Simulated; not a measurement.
Ideal-gas functions of FH4InOSi (`O[SiH2][InH][F]`) at 600 K and 1 bar, from a frequency run at PBE0-D4/def2-TZVP.

Molar mass 181.93 g/mol, point group Cs (symmetry number 1), electronic degeneracy 1, moments of inertia 98.488, 261.644, 354.303 u Å². Harmonic wavenumbers (cm⁻¹, unscaled): 55, 141, 198, 310, 342, 483, 488, 514, 559, 734, 799, 893, 965, 1055, 1853, 2210, 2212, 3673.

Use S(trans) = R[1.5 ln M + 2.5 ln T − 1.1517]; rotational temperatures θ = 24.2544 K / I; S(rot) = R[ln(√π/σ · √(T³/θAθBθC)) + 1.5]; for each mode x = 1.438777 ν̃/T, S = R[x/(eˣ − 1) − ln(1 − e⁻ˣ)] and H = RT x/(eˣ − 1); 1 cm⁻¹ = 0.0119627 kJ/mol; R = 8.31446 J/(mol·K).

Q: By hand: the entropy, in J/(mol·K).

A: Translation 188.3. Rotation: θ = 0.2463, 0.0927, 0.0685 K, giving 123.9. Vibration, mode by mode: 25.16, 17.37, 14.59, 10.97, 10.19, 7.54, 7.47, 7.08, 6.47, 4.61, 4.07, 3.41, 2.98, 2.51, 0.54, 0.26, 0.26, 0.01, in all 125.5. Electronic 0.0. Sum 437.7 J/(mol·K).

Q: By hand: H − E and G − E in kJ/mol, counted from the electronic energy.

A: Zero-point energy ½ × 17484 × 0.0119627 = 104.6; thermal vibration 37.3; translation, rotation and pV give 4 RT = 20.0. H − E = 161.9 kJ/mol, and G − E = 161.9 − 600 × 437.7/1000 = -100.7 kJ/mol.

Vibration gives 29 % of the entropy, 42.5 J/(mol·K) of it from the modes under 150 cm⁻¹: soft modes count most, and the harmonic formula is weakest for them. The sum counts one conformer and one mirror image; others add a mixing term.

Wall times of runs on this molecule (8 atoms): PBE0-D4/def2-TZVP relaxation, 24 s; PBE0-D4/def2-TZVP vibrational analysis, 64 s. They ran on 4 threads of Intel Xeon Platinum 8488C. The hosts were shared, and the program was a development build.
